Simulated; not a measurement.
## Abstraction of F: GaH(CH3)F + C3H5F2 → GaH(CH3) + C3H5F3

Species: GaH(CH3)F, singlet; C3H5F2 `C[C](F)CF`, doublet; GaH(CH3), doublet; C3H5F3 (1,2,2-trifluoropropane) `CC(F)(F)CF`, singlet. A radical takes F: the energy is the difference in strength between the Ga–F bond broken and the C–F bond made.

Shapes, held fixed at every level: PBE0-D4/def2-TZVP. Flexible molecules stand in one conformer, not always the lowest. Programs: an electronic-structure code. Electronic energies: no zero-point or thermal term.

```json
{"level": "MP2/def2-SVP", "kind": "perturbation theory", "ΔE (kJ/mol)": "+51.2", "less CCSD(T)/def2-SVP": "+1.3", "core time (sum over the molecules)": "–"}
{"level": "MP2/def2-TZVPP", "kind": "perturbation theory", "ΔE (kJ/mol)": "+64.6", "less CCSD(T)/def2-SVP": "+14.7", "core time (sum over the molecules)": "–"}
{"level": "B3LYP-D4/def2-TZVPP", "kind": "global hybrid", "ΔE (kJ/mol)": "+72.7", "less CCSD(T)/def2-SVP": "+22.8", "core time (sum over the molecules)": "49 s"}
{"level": "BHLYP-D4/def2-TZVPP", "kind": "global hybrid", "ΔE (kJ/mol)": "+70.4", "less CCSD(T)/def2-SVP": "+20.5", "core time (sum over the molecules)": "36 s"}
{"level": "PBE0-D4/def2-TZVPP", "kind": "global hybrid", "ΔE (kJ/mol)": "+64.5", "less CCSD(T)/def2-SVP": "+14.6", "core time (sum over the molecules)": "34 s"}
{"level": "r2SCAN0-D4/def2-TZVPP", "kind": "global hybrid", "ΔE (kJ/mol)": "+70.6", "less CCSD(T)/def2-SVP": "+20.7", "core time (sum over the molecules)": "55 s"}
{"level": "wB97X-V/def2-TZVPP", "kind": "range-separated hybrid", "ΔE (kJ/mol)": "+68.5", "less CCSD(T)/def2-SVP": "+18.6", "core time (sum over the molecules)": "85 s"}
{"level": "CCSD(T)/def2-SVP", "kind": "coupled cluster or CI", "ΔE (kJ/mol)": "+49.9", "less CCSD(T)/def2-SVP": "0.0", "core time (sum over the molecules)": "98 s"}
```

The highest level, CCSD(T)/def2-SVP, gives ΔE = +49.9 kJ/mol; the levels span +49.9 to +72.7. The column of differences is taken from that level and isn't an error. No measured value is set beside it here. Open shells run unrestricted. Relativity is left out for Ga. Outer-core shells of Ga are correlated, in sets that cover them unevenly. Core time is wall time times threads, on shared x86 and Arm servers, and rough.

Cost: 30 timed runs behind this (inputs of 6 to 11 atoms) took 1.3 s to 9.5 min of wall time each (median 3.8 s), on 2 to 4 threads of Arm Neoverse V2 (where recorded). Of these: BHLYP-D4/def2-TZVPP single point (4 runs, 6 to 11 atoms), 1.5 to 4.2 s each on 2 to 4 threads; r2SCAN0-D4/def2-TZVPP single point (3 runs, 6 to 11 atoms), 2.5 to 3.9 s each on 2 to 4 threads; wB97X-V/def2-TZVPP single point (4 runs, 6 to 11 atoms), 3.7 to 8.5 s each on 2 to 4 threads; MP2/def2-TZVPP single point (6 atoms), 4.6 min on 2 threads. The times give a sense of scale, and aren't a controlled comparison. Some hosts were shared, so the times are rough. The program was a development build.
